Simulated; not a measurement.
The numbers below are computed, except where a source is named.
Valence configurations of Fm2+ (all share [Rn]). Code: a radial shooting solver on a logarithmic mesh with Libxc functionals. Model: scalar-relativistic Kohn-Sham, PBEsol, spin-polarised, spherical densities, point nucleus; open shells are filled with parallel spins first (spin-orbit coupling, left out, can overturn this in heavy ions). Energies are relative to 5f12; eigenvalues in eV for spin up.

\begin{tabular}{lrrrrr}
valence & E (eV) & moment (Bohr magnetons) & e(5f) & e(6d) & e(7s) \\ \hline
5f12 & 0.000 & 2 & -20.236 & - & - \\
5f11 6d1 & 7.120 & 4 & -25.102 & -15.039 & - \\
5f10 7s2 & 15.099 & 4 & -33.713 & - & -19.534 \\
5f11.5 6d0.5 & 3.289 & 3 & -22.655 & -14.100 & - \\
5f11.5 7s0.5 & 2.127 & 3 & -23.428 & - & -16.934 \\
\end{tabular}

NIST lists [Rn] 5f12 as the ground configuration; this level of theory agrees among the configurations tried. The energies are those of spherical high-spin densities, not of single terms.

Cost: 5 timed runs behind this took 0.37 to 0.43 s of wall time each (median 0.4 s), on one thread (processor not recorded).
